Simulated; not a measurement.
CH7BSSi, SMILES `B[SiH](C)S`, relaxed with RKS PBE0-D4/def2-TZVP from a PBE-D4/def2-SVP geometry. The force threshold is 0.005 eV/Å; the program also tests the step.

Charge 0, multiplicity 1.

Start:

```xyz
11

B    -0.546    1.589    1.129
Si    0.392    0.284   -0.082
C    -0.168   -1.519    0.069
S     0.153    1.010   -2.120
H    -0.721    2.751    0.812
H    -0.903    1.250    2.244
H     1.850    0.356    0.344
H    -1.234   -1.625   -0.214
H     0.432   -2.177   -0.592
H    -0.042   -1.871    1.114
H     0.787   -0.048   -2.703
```

Problem. By how much does the energy fall, and how many steps does the optimiser take? (An estimate is asked.)

Solution. Computed: 1.05 kcal/mol, in 12 steps, 2 of them rejected.

Problem. Which bonds change most? (Best estimate.)

Solution. The calculation gave: Si2–S4 from 2.177 to 2.149 Å; Si2–H7 from 1.520 to 1.497 Å; B1–H6 from 1.219 to 1.197 Å; B1–H5 from 1.217 to 1.195 Å.

Problem. Give the relaxed structure. (An estimate is asked.)

Solution. The calculation gave: 
```xyz
11

B    -0.543    1.568    1.124
Si    0.404    0.275   -0.087
C    -0.187   -1.496    0.074
S     0.177    0.992   -2.100
H    -0.863    2.665    0.774
H    -0.773    1.261    2.258
H     1.847    0.327    0.308
H    -1.243   -1.580   -0.192
H     0.382   -2.156   -0.584
H    -0.058   -1.843    1.102
H     0.858   -0.013   -2.678
```

Wall times of runs on this molecule (11 atoms): PBE0-D4/def2-SVP single point, 2.6 s; PBE0-D4/def2-TZVP relaxation, 1.8 min; PBE0-D4/def2-TZVP vibrational analysis, 5.8 min. They ran on 2 threads of Arm Neoverse N1. The hosts were shared with other jobs. The program was a development build.
